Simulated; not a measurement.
`B[CH2][Al]([CH3])[CH3]` + HCl → `[CH3][Al]([CH3])[Cl]` + `BC`  (ligand exchange at the Al–C bond)

Program: an electronic-structure code. Geometries: PBE0-D4/def2-TZVP. ΔE: electronic, gas phase. CCSD(T)/CBS is the MP2 limit (def2-TZVPP, def2-QZVPP) plus CCSD(T) − MP2 in def2-TZVPP, frozen cores. This one scheme is used for every species. Functionals use def2-TZVPP. B3LYP here is the variant with VWN-RPA as its local correlation; programs differ in this. Each species was taken in one conformer, which may not be the lowest.

`B[CH2][Al]([CH3])[CH3]`:

```xyz
15

B    -1.335    1.056    1.551
C    -0.114    0.191    1.687
Al    0.280   -0.209   -0.236
C    -0.293   -1.936   -0.936
C     1.295    1.080   -1.288
H    -1.235    2.239    1.367
H    -2.433    0.569    1.514
H    -0.236   -0.809    2.111
H     0.819    0.676    1.991
H     0.360   -2.734   -0.564
H    -1.306   -2.185   -0.607
H    -0.266   -1.982   -2.028
H     1.759    1.859   -0.677
H     0.628    1.584   -1.998
H     2.077    0.601   -1.886
```

HCl:

```xyz
2

Cl   -0.517    0.169   -0.336
H     0.517   -0.169    0.336
```

`[CH3][Al]([CH3])[Cl]`:

Cartesian coordinates in Å:
```
C -1.258 0.916 -0.818
Al 0.012 0.310 0.521
C 1.233 -1.189 0.330
Cl 0.088 1.358 2.355
H -1.830 1.786 -0.488
H -0.745 1.179 -1.748
H -1.966 0.119 -1.069
H 2.270 -0.860 0.446
H 1.140 -1.684 -0.640
H 1.055 -1.935 1.111
```

`BC`:

Cartesian coordinates in Å:
```
B 0.080 0.066 -0.873
C -0.113 0.009 0.662
H -0.586 -0.613 -1.603
H 0.943 0.740 -1.361
H -1.109 -0.288 0.995
H 0.562 -0.808 0.973
H 0.223 0.893 1.206
```

```tsv
level	ΔE (kcal/mol)	difference from CCSD(T)/CBS
PBE-D4	-29.9	2.6
r2SCAN-D4	-32.6	-0.1
B3LYP-D4	-33.0	-0.5
ωB97M-V	-32.6	-0.1
B2PLYP	-33.9	-1.4
PBE0	-32.5	0.0
B3LYP	-34.2	-1.7
HF/def2-TZVPP	-40.4	-7.9
MP2/def2-TZVPP	-32.5	0.0
CCSD/def2-TZVPP	-33.0	-0.5
HF/def2-QZVPP	-40.3	-7.8
MP2/def2-QZVPP	-32.8	-0.3
SCS-MP2/def2-QZVPP	-33.8	-1.3
HF/CBS(def2)	-40.2	-7.7
MP2/CBS(def2)	-33.1	-0.6
CCSD/CBS(def2)	-33.7	-1.2
CCSD(T)/CBS	-32.5	0
```

Largest T1 diagnostic among the species: 0.011.

In def2-TZVPP, CCSD(T) changes the Hartree–Fock value by +8.6 kcal/mol (the triples alone add +1.2 kcal/mol) and MP2 changes it by +7.9 kcal/mol. The D4 term adds +1.2 kcal/mol with B3LYP and +0.8 kcal/mol with PBE0; it sums over pairs of atoms, weighted by their polarisabilities, and B3LYP, whose exchange is more repulsive, gets the larger term.

CCSD(T)/CBS has its own doubt, a few kJ/mol and more with outer-core shells, so smaller differences from it don't rank the levels.

Wall-clock times of runs on species here (2 to 15 atoms): PBE-D4/def2-TZVPP single point (4 runs), 0.25 to 3.8 s each on 2 to 4 threads; B97M-V/def2-TZVPP single point (3 runs), 0.7 to 14 s each on 2 threads; r2SCAN-D4/def2-TZVPP single point (4 runs), 0.6 to 7.5 s each on 2 to 4 threads; wB97M-V/def2-TZVPP single point (4 runs), 0.8 to 18 s each on 2 to 4 threads; MP2/def2-QZVPP single point (2 runs), 32 to 34 s each on 2 to 4 threads; CCSD(T)/def2-TZVPP single point (4 runs), 0.25 s to 16 min each on 2 to 4 threads. The processor was Arm Neoverse V1 (where recorded). Some hosts were shared, and the program was a development build.
